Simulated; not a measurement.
Q: All-electron atom: Mc I in [Rn] 5f14 6d10 7s2 7p3 (a chosen configuration; the ground configuration is not known). All-electron calculation, scalar-relativistic Kohn-Sham, PBE, spin-polarised, spherical densities, point nucleus; open shells are filled with parallel spins first (spin-orbit coupling, left out, can overturn this in heavy ions). Program: a radial shooting solver on a logarithmic mesh with Libxc functionals. Some entries of the table are withheld. Estimate them.

orbital  occ.  eigenvalue (hartree)  r(max) (bohr)  <r^2> (bohr^2)
1s up       1             -7687.959       0.004770       0.0001246
1s down     1             -7687.959       0.004770       0.0001246
2s up       1             -1588.444        0.03209        0.001810
2s down     1             -1588.444        0.03209        0.001810
2p up       3             -1154.162        0.03070        0.001989
2p down     3             -1154.161        0.03070        0.001989
3s up       1             -428.2873        0.09381         0.01192
3s down     1             -428.2869        0.09381         0.01192
3p up       3             -313.2358         0.1042         0.01491
3p down     3             -313.2353         0.1042         0.01491
3d up       5             -250.1962        0.08666         0.01282
3d down     5             -250.1959        0.08666         0.01282
4s up       1             -124.1913         0.2086         0.05328
4s down     1             -124.1907         0.2086         0.05328
4p up       3             -87.16257         0.2377         0.06978
4p down     3             -87.16198         0.2377         0.06978
4d up       5             -63.21148         0.2408         0.07542
4d down     5             -63.21087         0.2408         0.07542
4f up       7             -41.48762         0.2024         0.06768
4f down     7             -41.48704         0.2024         0.06768
5s up       1             -33.27469         0.4146          0.2036
5s down     1             -33.27359         0.4146          0.2036
5p up       3             -20.91322         0.4820          0.2810
5p down     3             -20.91223         0.4820          0.2810
5d up       5             -12.09750         0.5291          0.3579
5d down     5             -12.09622         0.5291          0.3578
6s up       1              -6.58358         0.8116          0.8149
6s down     1              -6.58061         0.8116          0.8150
5f up       7              -4.09625         0.5770          0.4977
5f down     7              -4.09446         0.5769          0.4977
6p up       3              -3.14214         0.9944           1.298
6p down     3              -3.13968         0.9946           1.296
6d up       5                   (1)            (2)           2.507
6d down     5                   (3)            (4)           2.440
7s up       1              -0.70456          1.801           4.730
7s down     1              -0.66502          1.781           4.581
7p up       3              -0.17531          2.666           12.07
7p down     0              -0.11226          2.639           12.21

A: 
(1) 6d up eigenvalue (hartree): -0.79262
(2) 6d up r(max) (bohr): 1.255
(3) 6d down eigenvalue (hartree): -0.77988
(4) 6d down r(max) (bohr): 1.252

Timing: the calculation behind this took 0.5 s of wall time on one thread (processor not recorded).
